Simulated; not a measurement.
Species: Mn XX. Configuration: [He] 2s2 2p2 (the NIST ground configuration).

All-electron calculation, scalar-relativistic Kohn-Sham, PBE, spin-polarised, spherical densities, finite nucleus; open shells are filled with parallel spins first; Fermi nuclear charge, rms radius 3.7057 fm. Program: a radial shooting solver on a logarithmic mesh with Libxc functionals.

Energy parts (hartree):
total: -865.83921
kinetic: 878.18380
electron-nucleus: -1820.09570
Hartree: 102.50520
exchange-correlation: -26.43250

Orbitals (lengths in bohr, moments of r in powers of bohr; r(max) is where P^2 peaks):
\begin{tabular}{lrrr}
orbital & occ. & eigenvalue (hartree) & r(max) \\ \hline
1s up & 1 & -273.6067 & 0.03983 \\
1s down & 1 & -273.2069 & 0.03980 \\
2s up & 1 & -57.64216 & 0.2217 \\
2s down & 1 & -56.90378 & 0.2225 \\
2p up & 2 & -54.73718 & 0.1761 \\
2p down & 0 & -53.86286 & 0.1771 \\
3s up & 0 & -23.49347 & 0.5866 \\
3s down & 0 & -23.29683 & 0.5900 \\
3p up & 0 & -22.57543 & 0.5582 \\
3p down & 0 & -22.36075 & 0.5622 \\
\end{tabular}

The highest occupied level is 2p up at -1489.5 eV. Summed over all electrons, <r^2> = 0.2885 bohr^2, which gives a Langevin (diamagnetic) susceptibility term of -0.228 x 10^-6 cm^3/mol. The spin density at the nucleus is -2.26 e/bohr^3 (1s -13.18, 2s 10.92).

Run time: the run behind this needed 0.07 s of wall time on one thread (processor not recorded).
